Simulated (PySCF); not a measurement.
B(H)2(F)(HNMe2) (C₂H₉BFN), SMILES BF.CNC (of its parts, which are bonded in the computed structure), neutral, multiplicity 1. Atoms are numbered in the order given.

```xyz
14

B     -0.5463    -0.6235    -0.9041
H      0.4238    -1.3282    -1.2198
H     -1.5733    -1.2395    -0.5859
F     -0.7811     0.4611    -1.7659
C      1.1028     0.9664     0.3210
N     -0.0675     0.0865     0.5288
C      0.1436    -0.9189     1.5879
H      1.3607     1.5275     1.2422
H      1.9579     0.3348     0.0142
H      0.8650     1.6586    -0.5063
H     -0.8700     0.6790     0.7932
H      0.4301    -0.4434     2.5475
H      0.9466    -1.6056     1.2604
H     -0.7850    -1.5051     1.7130
```
Charge 0, spin multiplicity 1.

Coordinates come from a PBE-D3(BJ)/def2-SVP optimisation. The structure was generated by enumeration; whether it is a known compound was not checked.

Level of theory: PySCF with PBE/def2-TZVP.

ESP charges are fitted to the potential on shells at 1.4 to 2.0 van der Waals radii. Atomic charges (e):

| atom | Löwdin | ESP fit | Mulliken |
|---|---|---|---|
| B1 | -0.88 | 0.19 | 0.04 |
| H2 | 0.04 | -0.14 | -0.08 |
| H3 | 0.04 | -0.17 | -0.08 |
| F4 | 0.18 | -0.32 | -0.32 |
| C5 | -0.28 | -0.49 | -0.29 |
| N6 | 0.19 | 0.13 | -0.09 |
| C7 | -0.28 | -0.53 | -0.28 |
| H8 | 0.12 | 0.15 | 0.13 |
| H9 | 0.14 | 0.20 | 0.14 |
| H10 | 0.14 | 0.18 | 0.17 |
| H11 | 0.22 | 0.26 | 0.22 |
| H12 | 0.12 | 0.17 | 0.13 |
| H13 | 0.14 | 0.19 | 0.15 |
| H14 | 0.14 | 0.18 | 0.16 |

Computed Mayer and Wiberg (Löwdin basis) orders of the bonds:
| bond | Mayer | Wiberg |
|---|---|---|
| B1–H2 | 0.96 | 0.91 |
| B1–H3 | 0.96 | 0.91 |
| B1–F4 | 1.03 | 1.88 |
| B1–N6 | 0.68 | 0.95 |
| C5–N6 | 0.95 | 1.23 |
| N6–C7 | 0.96 | 1.23 |
| C5–H8 | 0.96 | 0.92 |
| C5–H9 | 0.96 | 0.90 |
| C5–H10 | 0.95 | 0.90 |
| N6–H11 | 0.89 | 0.79 |
| C7–H12 | 0.96 | 0.92 |
| C7–H13 | 0.96 | 0.90 |
| C7–H14 | 0.95 | 0.90 |
